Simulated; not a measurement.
The numbers below are computed, except where a source is named.
Removal energies from the seaborgium ion Sg22+, [Hg] 5f(5/2: 4, 7/2: 0), by Delta-SCF beside the eigenvalue of the level emptied. Level of theory: Dirac Kohn-Sham, BLYP, spin-unpolarised, spherical densities, finite nucleus; Fermi nuclear charge, rms radius of each element as measured or else 0.836 A^(1/3) + 0.57 fm (a radial shooting solver on a logarithmic mesh with Libxc functionals). Sub-shells are occupied by j as written (lower j first in brackets).

5f5/2: final configuration [Hg] 5f(5/2: 3, 7/2: 0); Delta-SCF (eV) 518.97; -eigenvalue (eV) 502.94
6s1/2: final configuration [Xe] 4f14 5d10 5f(5/2: 4, 7/2: 0) 6s1; Delta-SCF (eV) 534.34; -eigenvalue (eV) 521.94
5d5/2: final configuration [Xe] 4f14 5d(3/2: 4, 5/2: 5) 5f(5/2: 4, 7/2: 0) 6s2; Delta-SCF (eV) 687.79; -eigenvalue (eV) 670.55
5d3/2: final configuration [Xe] 4f14 5d(3/2: 3, 5/2: 6) 5f(5/2: 4, 7/2: 0) 6s2; Delta-SCF (eV) 712.43; -eigenvalue (eV) 694.74

Timing: 5 timed runs behind this needed 0.23 s of wall time each, on one thread (processor not recorded).
